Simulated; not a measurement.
All-electron atom: Es IV in [Rn] 5f10 (the NIST ground configuration). All-electron calculation, Dirac Kohn-Sham, B86b exchange with PBE correlation, spin-unpolarised, spherical densities, point nucleus; open shells are shared between the two j in proportion to 2j + 1. Program: a radial shooting solver on a logarithmic mesh with Libxc functionals.

Radial electron density D(r) = 4 pi r^2 rho(r):

```
   r/bohr * D(r) (the largest magnitude, 192, reaches the edge; | marks zero)
0.0005901 |    *
0.0008062 |       *
 0.001101 |          *
 0.001505 |               *
 0.002056 |                     *
 0.002808 |                            *
 0.003836 |                                    *
 0.005241 |                                          *
  0.00716 |                                             *
 0.009782 |                                            *
  0.01336 |                                        *
  0.01826 |                                       *
  0.02494 |                                              *
   0.0338 |                                                      *
  0.04618 |                                                    *
  0.06309 |                                             *
  0.08619 |                                                  *
   0.1177 |                                                     *
   0.1609 |                                      *
   0.2198 |                                     *
   0.3002 |                                     *
   0.4102 |                   *
   0.5603 |             *
   0.7655 |           *
    1.046 |      *
    1.417 |   *
    1.936 |*
    2.645 *
    3.614 *
    4.937 *
```

D(r) has 4 maxima, at r = 0.00757, 0.0378, 0.106, 0.258 bohr, and minima at 0.0162, 0.0662, 0.186 bohr, inside which lie 2.11, 10.77, 30.19 electrons.

Cost: the calculation behind this took 0.26 s of wall time on one thread (processor not recorded).
